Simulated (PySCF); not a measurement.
C2H5ClF2Si, SMILES CC(F)(F)[SiH2]Cl.

Coordinates come from a PBE0-D3(BJ)/def2-SVP optimisation. This is a generated structure with no PubChem entry under its InChIKey; it may be hypothetical. Other conformers were not sampled.

Two levels are set side by side: PBE/def2-TZVP (PySCF) and PBE0/def2-TZVP (PySCF). Same geometry, gas phase. Differences are taken from unrounded values.

```json
[
 {"quantity": "orbital gap (eV)", "PBE0": "8.45"},
 {"quantity": "highest occupied level (eV)", "PBE0": "-8.56"},
 {"quantity": "lowest empty level (eV)", "PBE0": "-0.11"},
 {"quantity": "dipole moment (D)", "PBE0": "1.51"},
 {"quantity": "mean polarisability (bohr³)", "PBE0": "62.1"}
]
```

Q: What does PBE give, and how far is it from PBE0? (The exact figures need the calculation; the answer reports its results.)

A: 
```
quantity                       PBE  PBE minus PBE0
---------------------------  -----  --------------
orbital gap (eV)              6.05           -2.39
highest occupied level (eV)  -7.08            1.48
lowest empty level (eV)      -1.02           -0.92
dipole moment (D)             1.40           -0.10
mean polarisability (bohr³)   64.6             2.6
```

Without exact exchange PBE keeps part of each electron's self-repulsion, which lifts occupied levels and narrows the gap. Loosely held outer electrons make PBE densities more polarisable. Differences between two approximate levels are no errors against the true value.

Rough cost on one machine, each run with all the roots and properties that it gave: PBE0 against PBE within a factor of 2.
